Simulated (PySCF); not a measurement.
The aim was a calculation of C₂H₅Si, charge +1, singlet, at a GFN2-xTB geometry (a state made from the parent by changing its charge) with PBE/6-31G*, TDA in PySCF.

Here is a job for PySCF.
```python
from pyscf import gto, scf, dft, tdscf

mol = gto.M(
    atom='''
C     1.814314   -0.109253    0.207640
Si    0.091432   -0.008219    0.006814
C    -1.750949    0.109995   -0.194257
H     2.274196   -0.882756    0.810563
H     2.487443    0.584989   -0.280456
H    -2.061149    1.150940   -0.350852
H    -2.094196   -0.479873   -1.054895
H    -2.266533   -0.262689    0.699941
''',
    basis='6-31g*',
    charge=1,
    spin=0,
    verbose=3,
)

mf = dft.RKS(mol)
mf.xc = 'pbe'
mf.kernel()
td = mf.TDA()
td.nstate = 5
td.kernel()
td.analyze()
```

Output, abridged:

```
converged SCF energy = -368.051223587286
<class 'pyscf.tdscf.rks.TDA'> does not have attributes  nstate
Excitation energies (eV)
[2.11012298 3.68092691 5.57721062]

** Singlet excitation energies and oscillator strengths **
Excited State   1:      2.11012 eV    587.57 nm  f=0.0000
Excited State   2:      3.68093 eV    336.83 nm  f=0.0386
Excited State   3:      5.57721 eV    222.31 nm  f=0.0812
```

Problem. Diagnose this run.

Solution. td.nstate is no attribute, so the default of three states ran. The run ends without an error and gives excitation energies of 2.11, 3.68, 5.58 eV, where the correct input gives 2.11, 3.68, 5.58, 5.94, 6.90 eV. Mend: td.nstates.
```diff
 td = mf.TDA()
-td.nstate = 5
+td.nstates = 5
 td.kernel()
```
